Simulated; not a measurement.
All-electron atom: neutral bohrium in [Rn] 5f14 6d4 7s2 7p1 (not the ground configuration). Calculated with a radial shooting solver on a logarithmic mesh with Libxc functionals: Dirac Kohn-Sham, BLYP, spin-unpolarised, spherical densities, point nucleus; open shells are shared between the two j in proportion to 2j + 1.

X-ray form factor f0, the Fourier transform of the density (f0(0) = 107):

sin(theta)/lambda (1/angstrom)  f0 (electrons)
0.05                                   105.323
0.1                                    101.370
0.15                                    96.557
0.2                                     91.569
0.25                                    86.671
0.3                                     81.958
0.4                                     73.238
0.5                                     65.635
0.6                                     59.207
0.8                                     49.358
1                                       42.344
1.25                                    35.928
1.5                                     30.930
2                                       23.092

Time and hardware: the calculation behind this needed 0.24 s of wall time on one thread (processor not recorded).
